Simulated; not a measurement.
Correlation energies from several functionals, in hartree. Species: Mg [Ne] 3s2; Mc [Rn] 5f14 6d10 7s2 7p3; Og [Rn] 5f14 6d10 7s2 7p6; Se4+ [Ar] 3d10 4s2; Hs+ [Rn] 5f14 6d5 7s2. Method: non-relativistic Kohn-Sham, r2SCAN, spin-polarised, spherical densities, point nucleus; meta-GGA in the generalised Kohn-Sham scheme; computed with a radial shooting solver on a logarithmic mesh with Libxc functionals. Every spin shell is full or empty, so the densities are truly spherical. Functionals are evaluated on that one density, not self-consistently.

functional        Mg       Mc       Og     Se4+      Hs+
PW92        -0.88776  -12.517  -12.885  -2.8624  -11.619
VWN5        -0.89188  -12.565  -12.933  -2.8757  -11.664
PZ          -0.88516  -12.534  -12.907  -2.8596  -11.629
Chachiyo    -0.87063  -12.395  -12.760  -2.8228  -11.500
PBEsol      -0.48420  -8.4614  -8.7236  -1.7136  -7.8104
P86         -0.46405  -8.5179  -8.7862  -1.7052  -7.8586
TPSS        -0.41466  -7.6123  -7.8543  -1.5001  -7.0178
SCAN        -0.41014  -7.6641  -7.9012  -1.5046  -7.0885
B95         -0.46950  -9.5387  -9.8526  -1.8317  -8.7946

Cost: 5 timed runs behind this took 0.19 to 0.51 s of wall time each (median 0.51 s), on one thread (processor not recorded).
